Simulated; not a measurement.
Two structures of C$_{2}$H$_{10}$OSi, closed shell, reached by relaxing down either side of one saddle point (PBE0-D4/def2-TZVP). Energies are electronic, without zero-point energy. Program: an electronic-structure code. Basis: def2-TZVPP and def2-QZVPP. Cores are frozen in the correlated methods. Extrapolation: Hartree–Fock as exp(−7.88 √X), correlation as X^−2.97. First:

Si1  (-1.062, 0.572, 0.221)
C2  (0.473, -0.202, -0.493)
C3  (0.570, -0.039, -2.008)
H4  (-2.286, -0.036, -0.381)
H5  (-1.103, 2.033, -0.081)
O6  (-1.027, 0.315, 1.854)
H7  (1.595, -1.334, 3.083)
H8  (0.986, -0.960, 2.864)
H9  (1.342, 0.246, 0.000)
H10  (0.480, -1.262, -0.217)
H11  (0.587, 1.015, -2.298)
H12  (1.478, -0.501, -2.403)
H13  (-0.279, -0.503, -2.517)
H14  (-1.754, 0.655, 2.376)
(Å)

Second:

Si1  (-1.221, 0.294, 1.612)
C2  (1.433, -0.744, -0.725)
C3  (0.887, 0.038, -1.906)
H4  (-1.780, -0.445, 0.446)
H5  (-0.464, 1.466, 1.091)
O6  (-2.407, 0.758, 2.658)
H7  (1.672, -0.085, 0.114)
H8  (-0.321, -0.588, 2.388)
H9  (2.348, -1.279, -0.988)
H10  (0.713, -1.487, -0.371)
H11  (1.608, 0.778, -2.262)
H12  (0.651, -0.621, -2.745)
H13  (-0.028, 0.573, -1.642)
H14  (-3.091, 1.342, 2.329)
(Å)

(1) Which bonds change from the first to the second?

(2) Give the saddle point's structure and its height above each. (An estimate is asked for; the value comes from the calculation.)

The T1 diagnostic stays at or below 0.012.

## Answers

(1) C₂H₈OSi (CC[SiH2]O) + H₂ → SiH₄O ([OH][SiH3]) + C₂H₆ (CC); bonds formed: Si1–H8, C2–H7; bonds broken: Si1–C2, H7–H8.

(2) Computed: 2.907 eV above the first and 3.159 eV above the second (CCSD(T) at an estimated basis limit (MP2 extrapolated from triple and quadruple zeta, plus CCSD(T) − MP2 in triple zeta)).
```
atom    x (Å)    y (Å)    z (Å)
 Si1  -0.6750   0.4521   0.9034
  C2   0.6280  -0.7095  -0.3722
  C3   0.7404   0.1109  -1.6437
  H4  -1.7354   0.1580  -0.1345
  H5  -0.2239   1.8350   0.6230
  O6  -1.5604   0.0550   2.2433
  H7   0.7757  -0.2460   0.9337
  H8   0.6413   0.2211   1.9324
  H9   1.6131  -1.1275  -0.1072
 H10  -0.0349  -1.5732  -0.4727
 H11   1.4318   0.9458  -1.5141
 H12   1.1038  -0.4952  -2.4786
 H13  -0.2310   0.5224  -1.9310
 H14  -2.4736  -0.1488   2.0183
```

Labels in which every atom is bracketed show which atoms are joined, not bond orders.

For scale, one of the runs: CCSD(T)/def2-TZVPP, 275 basis functions, launched by `dft run in.yaml --threads 8 --pin off --events-out ev --progress --plain --max-ram 19148MiB`. The run took 69 s on 8 CPU threads of an AMD EPYC 7R43 (shared host), with 7.5 GiB of host memory at its peak.
